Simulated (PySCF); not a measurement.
One formula, C6H11F3, several structures.

PySCF, CAM-B3LYP/def2-SVPD, density fitting, gas phase; each molecule at its own PBE0-D3(BJ)/def2-SVP geometry, one conformer. Singlet excitations by full TDDFT with frozen cores, triplets by Tamm–Dancoff TDDFT and ionisation energies by ΔSCF, from the lowest of the holes tried. 

Torsions of the conformers computed, which needn't be the lowest (atom-mapped SMILES):
- `[CH3:1][C@H:2]([F:3])[CH2:4][CH2:5][CH2:6][CH:7]([F:8])[F:9]`: C1–C2–C4–C5 179°, C2–C4–C5–C6 -177°, C4–C5–C6–C7 -179°, C5–C6–C7–F8 180°
- `[CH3:1][CH2:2][CH2:3][CH2:4][CH2:5][C:6]([F:7])([F:8])[F:9]`: C1–C2–C3–C4 179°, C2–C3–C4–C5 180°, C3–C4–C5–C6 178°, C4–C5–C6–F7 -61°
- `[CH3:1][C:2]([F:3])([F:4])[C:5]([CH3:6])([CH3:7])[CH2:8][F:9]`: C1–C2–C5–C6 61°, C2–C5–C8–F9 180°
- `[CH3:1][C:2]([CH3:3])([CH2:4][F:5])[CH2:6][CH:7]([F:8])[F:9]`: C1–C2–C4–F5 -177°, C1–C2–C6–C7 -179°, C2–C6–C7–F8 -67°
- `[CH3:1][CH:2]([CH3:3])[C@H:4]([CH3:5])[C:6]([F:7])([F:8])[F:9]`: C1–C2–C4–C5 -73°, C2–C4–C6–F7 -51°
- `[CH3:1][C@@H:2]([CH2:3][F:4])[C@@H:5]([CH3:6])[CH:7]([F:8])[F:9]`: C1–C2–C3–F4 -178°, C1–C2–C5–C6 -50°, C2–C5–C7–F8 51°
- `[CH3:1][C@H:2]([CH:3]([F:4])[F:5])[C@@H:6]([CH3:7])[CH2:8][F:9]`: C1–C2–C3–F4 59°, C1–C2–C6–C7 -77°, C2–C6–C8–F9 52°
- `[CH3:1][CH2:2][CH2:3][C@@H:4]([CH3:5])[C:6]([F:7])([F:8])[F:9]`: C1–C2–C3–C4 176°, C2–C3–C4–C5 66°, C3–C4–C6–F7 -64°
- `[CH3:1][CH2:2][C@@:3]([CH3:4])([F:5])[CH2:6][CH:7]([F:8])[F:9]`: C1–C2–C3–C4 67°, C2–C3–C6–C7 -59°, C3–C6–C7–F8 74°

Reference: `C[C@H](F)CCCC(F)F`, with HOMO energy -10.69 eV, LUMO energy 1.25 eV, lowest singlet excitation 9.03 eV, lowest triplet excitation 8.74 eV, mean polarisability 76.8 au, dipole moment 2.43 D and vertical ionisation energy 11.44 eV.

Changes against it:

```csv
molecule,Δ electronic energy (kcal/mol),Δ HOMO energy (eV),Δ LUMO energy (eV),Δ lowest singlet excitation (eV),Δ lowest triplet excitation (eV),Δ mean polarisability (au),Δ dipole moment (D),Δ vertical ionisation energy (eV)
CC(C)[C@H](C)C(F)(F)F,-6.6,-0.07,-0.08,+0.02,+0.05,-1.7,+0.03,+0.22
C[C@@H](CF)[C@@H](C)C(F)F,+5.7,+0.23,-0.07,-0.13,-0.08,-1.9,-0.40,-0.22
C[C@H](C(F)F)[C@@H](C)CF,+5.0,+0.13,-0.10,+0.02,+0.07,-1.9,+0.97,-0.08
CCC[C@@H](C)C(F)(F)F,-7.7,-0.11,-0.01,-0.04,-0.03,-0.8,+0.19,+0.19
CC[C@@](C)(F)CC(F)F,-1.1,+0.05,-0.05,+0.05,+0.16,-1.7,0.00,-0.05
```

Rows whose labels were lost:

```
row  Δ electronic energy (kcal/mol)  Δ HOMO energy (eV)  Δ LUMO energy (eV)  Δ lowest singlet excitation (eV)  Δ lowest triplet excitation (eV)  Δ mean polarisability (au)  Δ dipole moment (D)  Δ vertical ionisation energy (eV)
  P                            +4.6               +0.04               -0.18                             -0.09                             -0.01                        -1.5                +1.14                              -0.02
  Q                            -7.8               -0.06               -0.01                             -0.14                             -0.13                        +0.3                +0.22                              +0.19
  R                            -0.8               +0.11               -0.08                             -0.01                             +0.09                        -2.5                -0.12                              -0.12
```

Task: Which row belongs to which of `CCCCCC(F)(F)F`, `CC(F)(F)C(C)(C)CF` and `CC(C)(CF)CC(F)F`?

Result: P = `CC(C)(CF)CC(F)F`, Q = `CCCCCC(F)(F)F` and R = `CC(F)(F)C(C)(C)CF`. P and Q are told apart most clearly by the electronic energy (+4.6 against -7.8 kcal/mol); P and R are told apart most clearly by the dipole moment (+1.14 against -0.12 D); Q and R are told apart most clearly by the electronic energy (-7.8 against -0.8 kcal/mol).

Task: Fit a straight line for the change of the electronic energy against that of the HOMO energy over the labelled rows, and test it on P, Q and R.

Result: Over the 5 labelled rows the slope is 43.6 kcal/mol/eV, the intercept -2.9 kcal/mol, r = 0.98 and the standard error 1.6 kcal/mol. P: predicted -1.2, computed +4.6 kcal/mol; Q: predicted -5.6, computed -7.8 kcal/mol; R: predicted +1.8, computed -0.8 kcal/mol. The mean miss is 3.6 kcal/mol, against 4.2 kcal/mol for guessing the labelled rows' mean: the line helps only a little.

Time and hardware: 9 timed runs behind this (TDDFT CAM-B3LYP/def2-SVPD; inputs of 20 atoms) needed 4.2 to 19 min of wall time each (median 11 min), on one thread of various AMD EPYC and Arm Neoverse processors. The hosts were shared with other jobs, which can slow a run.
